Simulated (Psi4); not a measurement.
MP2, SCS-MP2 and SOS-MP2 from spin components

System: C₄H₅Cl, singlet, at a GFN2-xTB geometry. Level: Psi4 with MP2/def2-SVP. Sums are taken with unrounded values, so a last digit can differ.

Input for Psi4:
```
memory 2 GB

molecule mol {
0 1
C     2.398750   -0.435344    0.391490
C     1.111252   -0.314258    0.322336
C    -0.175696   -0.181492    0.238519
C    -1.196903   -0.828416    1.114013
Cl   -0.846145    0.853260   -1.014258
H     2.926042   -1.209099   -0.144728
H     2.999324    0.223512    0.999343
H    -1.865042   -1.445609    0.515286
H    -1.794597   -0.068466    1.615061
H    -0.705679   -1.448699    1.859269
}

set {
  basis def2-svp
  reference rhf
  freeze_core true
}

energy('mp2')
print_variables()
```

It gave an SCF energy of -613.555563 Eh, a same-spin correlation energy of -0.164465 Eh and an opposite-spin one of -0.499620 Eh.

Question: Work out the MP2, SCS-MP2 (6/5 and 1/3) and SOS-MP2 (1.3 and 0) correlation and total energies.

Answer: MP2: -0.499620 + (-0.164465) = -0.664085 Eh, total -614.219648 Eh, as the program printed. SCS-MP2: 1.2 × (-0.499620) + (-0.164465)/3 = -0.654366 Eh, total -614.209929 Eh. SOS-MP2: 1.3 × (-0.499620) = -0.649506 Eh, total -614.205070 Eh. Opposite spins carry 75 % of the MP2 correlation; same-spin pairs are already kept apart by exchange.
